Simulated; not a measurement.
Species: Ni3+. Configuration: [Ar] 3d6.75 4s0.25 (fractional occupations, a model configuration). Method: non-relativistic Kohn-Sham, PBEsol, spin-polarised, spherical densities, point nucleus; open shells are filled with parallel spins first; computed with a radial shooting solver on a logarithmic mesh with Libxc functionals.

Unscreened Slater integrals over Kohn-Sham orbitals (cm^-1). They are taken over the spin-up orbitals.

\begin{tabular}{lr}
integral & value \\ \hline
F0(4s,4s) & 93436 \\
F0(4s,3d) & 117170 \\
G2(4s,3d) & 13185 \\
F0(4s,3p) & 118920 \\
G1(4s,3p) & 8688.0 \\
F0(4s,3s) & 119330 \\
G0(4s,3s) & 6342.3 \\
F0(3d,3d) & 231870 \\
F2(3d,3d) & 108520 \\
F4(3d,3d) & 67754 \\
F0(3d,3p) & 243250 \\
F2(3d,3p) & 115800 \\
G1(3d,3p) & 142610 \\
G3(3d,3p) & 87040 \\
F0(3d,3s) & 246990 \\
G2(3d,3s) & 108300 \\
F0(3p,3p) & 257660 \\
F2(3p,3p) & 129020 \\
F0(3p,3s) & 261670 \\
G1(3p,3s) & 173290 \\
F0(3s,3s) & 266050 \\
\end{tabular}

Derived for the open shells (J is the average intra-shell exchange parameter used in DFT+U). 3d: Racah B = F2/49 - 5 F4/441 = 1447 cm^-1, C = 35 F4/441 = 5377 cm^-1, C/B = 3.72, F4/F2 = 0.624, J = (F2 + F4)/14 = 12590 cm^-1.

Time and hardware: the run behind this took 0.19 s of wall time on one thread (processor not recorded).
